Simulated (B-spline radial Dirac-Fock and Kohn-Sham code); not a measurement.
Kα1 satellite and hypersatellite shifts, At to Fm

Calculated with a radial finite-basis atomic code, using Dirac-Fock ΔSCF + Breit + QED. Shifts of the K-L3 line in eV with one spectator hole, averages over J within each jj subconfiguration of free neutral atoms, not observable levels.

```
  Z  element  Kα1 (eV)  1s hole  2p3/2 hole  3d5/2 hole
 85       At   81512.1  +1348.4      +123.5       +4.13
 86       Rn   83780.4  +1378.6      +125.3       +4.16
 87       Fr   86098.9  +1409.7      +127.2       +4.21
 88       Ra   88464.4  +1441.4      +129.1       +4.26
 89       Ac   90881.4  +1474.1      +131.0       +4.34
 90       Th   93342.3  +1507.3      +132.9       +4.41
 91       Pa   95863.1  +1541.7      +134.9       +4.59
 92        U   98425.3  +1576.6      +136.9       +4.71
 93       Np  101054.4  +1612.8      +138.9       +4.82
 94       Pu  103725.2  +1649.5      +140.9       +4.99
 95       Am  106460.0  +1687.4      +142.9       +5.09
 96       Cm  109259.8  +1726.3      +144.9       +5.13
 97       Bk  112115.0  +1766.3      +147.0       +5.29
 98       Cf  115029.7  +1807.2      +149.0       +5.38
 99       Es  118009.8  +1849.4      +151.0       +5.47
100       Fm  121052.9  +1892.6      +153.1       +5.56
```
